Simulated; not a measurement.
Start from `CC(F)([SiH3])Cl` and change one atom or group to get `CC([SiH3])Cl`.

PBE0-D4/def2-TZVP geometries, multiplicity 1.

| property | `CC(F)([SiH3])Cl` |
| --- | --- |
| HOMO–LUMO gap (PBE0/def2-TZVPP) / eV | 8.29 |
| zero-point energy (PBE0-D4/def2-TZVP) / kJ/mol | 191.2 |
| HOMO energy (PBE/def2-TZVPP) / eV | -6.88 |
| HOMO energy (ωB97M-V/def2-TZVPP) / eV | -10.50 |
| LUMO energy (PBE0/def2-TZVPP) / eV | 0.04 |
| HOMO energy (B3LYP/def2-TZVPP) / eV | -8.03 |

What does the change do to each property? (Best estimate.)

The calculation gave: 
```
                                      property  `CC([SiH3])Cl`  shift
          HOMO–LUMO gap (PBE0/def2-TZVPP) / eV            8.16  -0.13
zero-point energy (PBE0-D4/def2-TZVP) / kJ/mol           213.2   22.0
             HOMO energy (PBE/def2-TZVPP) / eV           -6.67   0.21
         HOMO energy (ωB97M-V/def2-TZVPP) / eV          -10.23   0.27
            LUMO energy (PBE0/def2-TZVPP) / eV            0.18   0.14
           HOMO energy (B3LYP/def2-TZVPP) / eV           -7.76   0.27
```

With PBE0 the HOMO rises by 0.27 eV and the LUMO rises by 0.14 eV, so the gap narrows by about 0.13 eV. PBE moves the HOMO by 0.21 eV and ωB97M-V by 0.27 eV.

Positive LUMOs are unbound, so they and the gaps depend on the basis.

B3LYP here is the variant with VWN-RPA as its local correlation; programs differ in this.

Wall times of runs on species here (11 atoms): PBE0-D4/def2-TZVPP single point (2 runs), 2.9 to 3.5 s each; B97M-V/def2-TZVPP single point (2 runs), 9 to 10 s each; PBE0-D4/def2-TZVP relaxation (2 runs), 20 to 29 s each; PBE0-D4/def2-TZVP vibrational analysis (2 runs), 2.2 to 2.9 min each. They ran on 4 threads of Arm Neoverse V1 or Arm Neoverse V2. The hosts were shared, so the times are rough. The program was a development build.
